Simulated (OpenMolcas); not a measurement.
A run on Rn⁵⁺.

```
Program             : OpenMolcas 26.06
Method              : MS-RASPT2, IPEA 0.25 Eh, real shift 0.2 Eh (closed shells correlated: 5d)
Basis               : ANO-RCC [11s10p9d6f4g]
Scalar Hamiltonian  : DKH2, point nucleus
Active space        : 3 electrons in 9 orbitals (RAS2 6s 6p; RAS3 6d, at most 2 electrons)
State averaging     : 2S+1 = 4 odd, 1 root; 2S+1 = 2 odd, 11 roots; 2S+1 = 4 even, 3 roots; 2S+1 = 2 even, 9 roots
Spin-orbit coupling : RASSI with atomic mean-field integrals over the reference wave functions, term energies averaged over their components
```

First CASPT2 step and the start of its output:

```
&CASPT2
Multistate=1 1
Frozen=15 19
IPEA=0.25
Shift=0.2
MaxIter=60
WThr=0.0 0.3 0.05
PrWF=0.5
NoMix
```

```
--- CASPT2 ---
Orbital specifications:
      -----------------------

      Symmetry species                           1   2
                                                ag  au
      Frozen orbitals                           15  19
      Inactive orbitals                          5   0
      Active orbitals                            6   3
      Secondary orbitals                        66  50
      Deleted orbitals                           0   0
      Number of basis functions                 92  72
Type of calculation                        SS-CASPT2
      Fock operator                              state-specific
      IPEA shift                                 0.25
      Real shift                                 0.20
      Imaginary shift                            0.00
      The input orbitals will be transformed to quasi-canonical
Reference energy:      -23526.6038545170
      E2 (Non-variational):      -0.4573763964
      Shift correction:          -0.0128310660
      E2 (Variational):          -0.4702074624
      Total energy:          -23527.0740619794
      Residual norm:              0.0000002381
      Reference weight:           0.93971
      Contributions to the CASPT2 correlation energy
      Active & Virtual Only:         -0.0035972965
      One Inactive Excited:          -0.1455171622
      Two Inactive Excited:          -0.3082619377
::    CASPT2 Root  1     Total energy: -23527.07406198
--- CASPT2 ---
Orbital specifications:
      -----------------------

      Symmetry species                           1   2
                                                ag  au
      Frozen orbitals                           15  19
      Inactive orbitals                          5   0
      Active orbitals                            6   3
...
```

Over all roots the printed reference weights run from 0.41 to 0.95, and roots that are degenerate in the reference spread by up to 53000 cm-1.

Task: Did the run give usable levels, and if not, why?

Result: No. The equations converged, but the reference weight falls to 0.41 for at least one root against 0.95 for the best. A drop of that size marks an intruder state, so the energies of such roots and the levels built on them can't be trusted.

Cost: the OpenMolcas run behind this needed 2.2 min of wall time on one thread of Intel Xeon Platinum 8375C (Ice Lake). Launch command: `OMP_NUM_THREADS=1 MOLCAS_MEM=2252 MOLCAS_PROJECT=a pymolcas a.inp > a.log`. The host was shared with other jobs, which can slow a run.
